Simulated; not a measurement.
Fm5+, configuration [Rn] 5f9. Method: scalar-relativistic Kohn-Sham, PBEsol, spin-unpolarised, spherical densities, point nucleus; computed with a radial shooting solver on a logarithmic mesh with Libxc functionals.

Normalised radial functions P(r) = r R(r), r in bohr:

r	5d
0.002143	0.0003
0.003302	0.0010
0.005126	0.0031
0.007896	0.0092
0.01216	0.0268
0.01874	0.0732
0.02909	0.1821
0.04481	0.3712
0.06902	0.5516
0.1072	0.3921
0.1651	-0.3250
0.2543	-0.7764
0.3917	0.1603
0.6081	1.3190
0.9368	0.9944
1.443	0.2609
2.24	0.0200
3.451	0.0003

5d: eigenvalue -204.45 eV, 2 radial nodes at r = 0.139, 0.373 bohr, <r> = 0.737 bohr, 90 % of the charge inside 1.07 bohr.

Cost: the run behind this took 0.15 s of wall time on one thread (processor not recorded).
